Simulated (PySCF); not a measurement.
**Th⁵⁸⁺: ionisation energy**

Th⁵⁸⁺ [Ar] 3d10 4s2 4p2 (3P) → Th⁵⁹⁺ [Ar] 3d10 4s2 4p1 (2P), as a difference of total energies. Calculation: PySCF 2.14, in an even-tempered Gaussian basis (18 s from 8.6 bohr⁻², ratio 2.5; 14 p from 11 bohr⁻², ratio 2.5; 7 d from 20 bohr⁻², ratio 2.5; 4 f from 53 bohr⁻², ratio 2.7; 4 g from 79 bohr⁻², ratio 2.7); scalar relativity by spin-free X2C-1e. Correlated levels: outer shells: [Ne] frozen; virtual orbitals above 40 to 60 times the deepest correlated orbital energy dropped. The calculations carry no spin-orbit coupling.

```tsv
method	ionisation energy (eV)
UHF	3753.3
LDA	3755.7
PBE	3755.1
PBE0	3754.9
r2SCAN	3755.3
MN15	3761.2
TPSSh	3754.8
MP2 (outer shells)	3754.5
SCS-MP2 (outer shells)	3754.2
```

Spin-orbit coupling is strong in these open shells (close to jj coupling). The scalar numbers leave it out and a first-order estimate fails, so it can dominate the gap to the real levels.

Breit and QED terms and the two-electron picture change are absent.

For comparison: 3943 ± 6 eV (theoretical estimate listed by NIST; NIST Atomic Spectra Database, ionization energies).
